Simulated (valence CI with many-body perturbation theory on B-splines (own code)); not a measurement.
**Mc LXXXIII: what the settings do**

Calculated by relativistic CI+MBPT: five valence electrons over a frozen Dirac-Fock core [Ar] 3d10, radial functions for each j: 6 s, 6 p, 5 d, 3 f, 1 g, with the one-electron correlation potential Σ1 (screened to all orders), the two-electron term Σ2, the three-electron term Σ3, Breit, model QED; selected single and double excitations, second order for the rest, scaled by the run's own slope (own B-spline code, finite nucleus).

The last digits are not significant, and no measured levels were compared; by estimate large intervals hold to a few tenths of a per cent, small ones and those within an open d or f shell to about a per cent. Among the levels kept, up to 490 cm⁻¹ of a level comes from second order outside the variational space, and about a tenth of that is noise between levels of different J, which matters for small intervals. The start configuration was taken from a lighter ion of the sequence.

The reference run has the lowest level (4s^2 4p1/2^2 4p3/2) J=3/2 and an ionisation energy of 7077.82 eV. Its largest variational space holds 9999 state functions.

Levels are named by their leading jj configuration (3d3/2^4 stands for four electrons in 3d with j = 3/2), which in mixed levels can hold well under half, so a name can repeat and another be missing. Letters in brackets count levels of one name in rising energy.

Changed runs:
A. size limit of the variational space 10000 → 3000; second order for the rest on → off
B. highest l with Σ1, explicit Σ2 and valence Breit (higher l get mean screening factors) 3 → 2
C. scale of Σ1 1 → 0.9
D. closed core [Ar] 3d10 → [Ar] 3d10 4s1 (bad on purpose)

Excitation energies of the reference run in cm⁻¹, and shifts in cm⁻¹:

```csv
Level,Reference,A,B,C
(4s^2 4p1/2^2 4d3/2) J=3/2,2510350,+379,+181,+416
(4s^2 4p1/2^2 4d5/2) J=5/2,4189590,+957,+145,+154
(4s^2 4p1/2^2 4f5/2) J=5/2,6844990,+573,-87365,+267
(4s^2 4p1/2^2 4f7/2) J=7/2,7390030,+137,-89365,+64
(4s^2 4p1/2 4p3/2^2) J=3/2,8907180,+594,-71,-808
(4s^2 4p1/2 4p3/2^2) J=5/2,8978470,+940,-83,-806
(4s^2 4p1/2 4p3/2^2) J=1/2,9083760,-142,+26,-807
(4s 4p1/2^2 4p3/2^2) J=5/2,10686600,+1260,-72,-522
(4s 4p1/2^2 4p3/2^2) J=1/2,10915000,+40,+25,-519
(4s 4p1/2^2 4p3/2^2) J=3/2,10925900,+1174,-15,-513
(4s^2 4p1/2 4p3/2 4d3/2) J=5/2 [a],11393600,+1277,+149,-390
(4s^2 4p1/2 4p3/2 4d3/2) J=3/2 [a],11410800,+1055,+148,-392
Ionisation energy (eV),7077.82,-0.11,-0.0095,-0.18
```

Run D: It gave no result: the perturbation theory needs a core of closed shells. The program said: "the core must hold closed shells only".

Time and hardware: 4 of the runs behind this took 20 to 30 s of wall time each, on one thread of Arm Neoverse V2. The hosts were shared with other jobs, which can slow a run.
